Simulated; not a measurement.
Reactions of `N#CO[SiH3]`.

Gas-phase electronic energies from the program, PBE0-D4/def2-TZVP geometries. CCSD(T)/CBS is the MP2 limit (def2-TZVPP, def2-QZVPP) plus CCSD(T) − MP2 in def2-TZVPP, frozen cores. This one scheme is used for every species. DFT in def2-TZVPP. For As, Ge, Se outer-core shells are correlated without core-valence functions, which leaves a few kJ/mol of doubt a bond. Scalar relativity is left out up to krypton. Each species was taken in one conformer, which may not be the lowest.

| reaction | B2PLYP (kcal/mol) | ωB97M-V (kcal/mol) | ωB97X-V (kcal/mol) | CCSD(T)/CBS(def2) (kcal/mol) |
| --- | --- | --- | --- | --- |
| `N#CO[SiH3]` + `CO[AsH2]` → `CO[AsH][SiH3]` + `N#CO` | 19.3 | 18.2 | 18.2 | 18.0 |
| `N#CO[SiH3]` + `O=C[SeH]` → `O=C([SiH3])[SeH]` + `N#CO` | 24.9 | 23.7 | 24.2 | 23.5 |
| `N#CO[SiH3]` → `O=C1N[SiH2]1` | 18.1 | 15.0 | 14.9 | 17.9 |
| `N#CO[SiH3]` + `[NH2][GeH2][OH]` → `[OH][GeH2][NH][SiH3]` + `N#CO` | 7.7 | 6.3 | 6.7 | 6.7 |

Largest T1 diagnostic: 0.018, for `O=C1N[SiH2]1`.

Wall times of runs on species here: PBE0-D4/def2-TZVP vibrational analysis (7 runs), 22 s to 13 min each. They ran on 2 threads of various AMD EPYC and Arm Neoverse processors (where recorded). Some shared hosts; development build.
